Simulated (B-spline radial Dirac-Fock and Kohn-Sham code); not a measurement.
**Form factor and incoherent scattering function of U⁸³⁺**

System: uranium as U⁸³⁺ in the configuration 1s2 2s2 2p5.

Calculated with an atomic code on a B-spline grid, using Dirac-Fock densities. f₀ is the Fourier transform of the spherical electron density, S the Waller-Hartree incoherent function, and s = sin θ/λ.

| s (Å⁻¹) | f₀ | S |
| --- | --- | --- |
| 0 | 9.000 | 0.000 |
| 0.04 | 9.000 | 0.000 |
| 0.05 | 9.000 | 0.001 |
| 0.07 | 8.999 | 0.001 |
| 0.08 | 8.999 | 0.001 |
| 0.11 | 8.998 | 0.003 |
| 0.14 | 8.997 | 0.004 |
| 0.17 | 8.995 | 0.006 |
| 0.22 | 8.991 | 0.011 |
| 0.28 | 8.986 | 0.017 |
| 0.35 | 8.978 | 0.027 |
| 0.44 | 8.966 | 0.042 |
| 0.56 | 8.944 | 0.069 |
| 0.71 | 8.911 | 0.110 |
| 0.9 | 8.857 | 0.175 |
| 1.15 | 8.768 | 0.284 |
| 1.45 | 8.635 | 0.444 |
| 1.84 | 8.423 | 0.698 |
| 2.34 | 8.094 | 1.087 |
| 2.96 | 7.613 | 1.640 |
| 3.76 | 6.912 | 2.417 |
| 4.76 | 5.987 | 3.393 |
| 6.04 | 4.851 | 4.519 |

f₀ starts at the number of electrons, 9. The sum of ⟨r²⟩ over the electrons is 0.02423 bohr².
